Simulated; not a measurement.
Db3+, configuration [Rn] 5f14 6d2. Calculated with a radial shooting solver on a logarithmic mesh with Libxc functionals: Dirac Kohn-Sham, PBEsol, spin-unpolarised, spherical densities, point nucleus; open shells are shared between the two j in proportion to 2j + 1.

Unscreened Slater integrals over Kohn-Sham orbitals (eV). Large and small components are both included.

integral,value
"F0(6d5/2,6d5/2)",11.667
"F2(6d5/2,6d5/2)",6.2623
"F4(6d5/2,6d5/2)",4.1874
"F0(6d5/2,6d3/2)",11.960
"F2(6d5/2,6d3/2)",6.3993
"G2(6d5/2,6d3/2)",6.3772
"G4(6d5/2,6d3/2)",4.2657
"F0(6d5/2,5f7/2)",14.522
"F2(6d5/2,5f7/2)",4.3070
"F4(6d5/2,5f7/2)",2.1628
"G1(6d5/2,5f7/2)",1.8506
"G3(6d5/2,5f7/2)",1.5149
"G5(6d5/2,5f7/2)",1.1778
"F0(6d5/2,5f5/2)",14.570
"F2(6d5/2,5f5/2)",4.1903
"F4(6d5/2,5f5/2)",2.0714
"G1(6d5/2,5f5/2)",1.6760
"G3(6d5/2,5f5/2)",1.4030
"G5(6d5/2,5f5/2)",1.0989
"F0(6d3/2,6d3/2)",12.284
"F2(6d3/2,6d3/2)",6.5834
"F0(6d3/2,5f7/2)",15.206
"F2(6d3/2,5f7/2)",4.7705
"G3(6d3/2,5f7/2)",1.7984
"G5(6d3/2,5f7/2)",1.3862
"F0(6d3/2,5f5/2)",15.262
"F2(6d3/2,5f5/2)",4.6483
"G1(6d3/2,5f5/2)",2.0562
"G3(6d3/2,5f5/2)",1.6705
"F0(5f7/2,5f7/2)",27.102
"F2(5f7/2,5f7/2)",13.559
"F4(5f7/2,5f7/2)",8.9176
"F6(5f7/2,5f7/2)",6.5760
"F0(5f7/2,5f5/2)",27.476
"F2(5f7/2,5f5/2)",13.750
"F4(5f7/2,5f5/2)",9.0474
"G2(5f7/2,5f5/2)",13.719
"G4(5f7/2,5f5/2)",9.0308
"G6(5f7/2,5f5/2)",6.6623
"F0(5f5/2,5f5/2)",27.867
"F2(5f5/2,5f5/2)",13.961
"F4(5f5/2,5f5/2)",9.1951

Run time: the calculation behind this took 0.65 s of wall time on one thread (processor not recorded).
